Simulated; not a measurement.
The numbers below are computed, except where a source is named.
Valence configurations of Sg I (all share [Rn]). Code: a radial shooting solver on a logarithmic mesh with Libxc functionals. Model: scalar-relativistic Kohn-Sham, BLYP, spin-polarised, spherical densities, finite nucleus; open shells are filled with parallel spins first (spin-orbit coupling, left out, can overturn this in heavy ions); Fermi nuclear charge, rms radius 5.97 fm (estimated from 0.836 A^(1/3) + 0.57 fm). Energies are relative to 5f14 6d4 7s2; eigenvalues in eV for spin up.

valence	E (eV)	moment (Bohr magnetons)	e(5f)	e(6d)	e(7p)	e(7s)
5f14 6d4 7s2	0.000	4	-29.255	-4.097	-	-7.173
5f13 6d5 7s2	26.801	6	-34.936	-5.093	-	-7.505
5f13 6d6 7s1	29.854	6	-33.761	-4.379	-	-7.182
5f13 6d5 7s1 7p1	31.388	8	-36.795	-6.833	-2.190	-9.041
5f14 6d3 7s2 7p1	3.514	4	-32.638	-6.429	-2.247	-8.937
5f14 6d4 7p2	11.225	6	-32.870	-7.191	-2.884	-
5f13.5 6d4.5 7s1 7p1	17.478	7	-33.926	-6.307	-2.182	-8.864
5f14 6d5 7s1	1.542	6	-27.937	-3.574	-	-6.971
5f13.5 6d3.5 7s1 7p2	22.290	7	-37.255	-8.556	-3.062	-10.483
5f14 6d4 7s1 7p1	4.528	6	-31.071	-5.777	-2.171	-8.673

NIST lists [Rn] 5f14 6d4 7s2 as the ground configuration; this level of theory agrees among the configurations tried. The energies are those of spherical high-spin densities, not of single terms.

Run times: 10 timed runs behind this took 0.56 to 0.73 s of wall time each (median 0.63 s), on one thread (processor not recorded).
